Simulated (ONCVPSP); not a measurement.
**tellurium (Te): ONCV pseudisation with LDA (Perdew-Wang 92), scalar-relativistic reference atom.**

The input file (ONCVPSP 4.0.1):

```
# ATOM AND REFERENCE CONFIGURATION
# atsym  z   nc   nv     iexc    psfile
  Te 52.00    9    2  -001012      upf
#
#   n    l    f
    1    0    2.00
    2    0    2.00
    2    1    6.00
    3    0    2.00
    3    1    6.00
    3    2   10.00
    4    0    2.00
    4    1    6.00
    4    2   10.00
    5    0    1.50
    5    1    4.50
#
# PSEUDOPOTENTIAL AND OPTIMIZATION
# lmax
    2
#
#   l,   rc,      ep,       ncon, nbas, qcut
    0    1.85    0.00    5    8    4.30
    1    1.95    0.00    4    6    4.80
    2    1.55    0.32    4    8    5.90
#
# LOCAL POTENTIAL
# lloc, lpopt,  rc(5),   dvloc0
    4    4    1.50    4.00
#
# VANDERBILT-KLEINMAN-BYLANDER PROJECTORs
# l, nproj, debl
    0    3    1.60
    1    2    1.20
    2    1    0.50
#
# MODEL CORE CHARGE
# icmod, fcfact, rcfact
    3    1.75    1.55
#
# LOG DERIVATIVE ANALYSIS
# epsh1, epsh2, depsh
   -2.00    5.00    0.02
#
# OUTPUT GRID
# rlmax, drl
    6.00    0.01
#
# TEST CONFIGURATIONS
# ncnf
    4
# nvcnf
#   n    l    f
    2
    5    0    2.00
    5    1    4.00
#
    2
    5    0    2.00
    5    1    3.00
#
    2
    5    0    2.00
    5    1    2.00
#
    2
    5    0    2.00
    5    1    0.00
#
```

Command:

```bash
oncvpsp.x < Te.dat > Te.out
```

The program printed (shortened: citation, most of the input echo, consistency checks and plot data are left out):

```
ONCVPSP  (Optimized Norm-Conservinng Vanderbilt PSeudopotential)
scalar-relativistic version 4.0.1

test_data: must have ncon+3 <= nbas <= ncon+5, l=   1
 for nproj=2
ERROR: test_data found   1 ERROR; stopping
```

The run stopped because the input breaks a rule of the program on the basis size: nbas must lie between ncon + 3 and ncon + 5.

The run took about 0.01 s on one core of a shared server CPU.
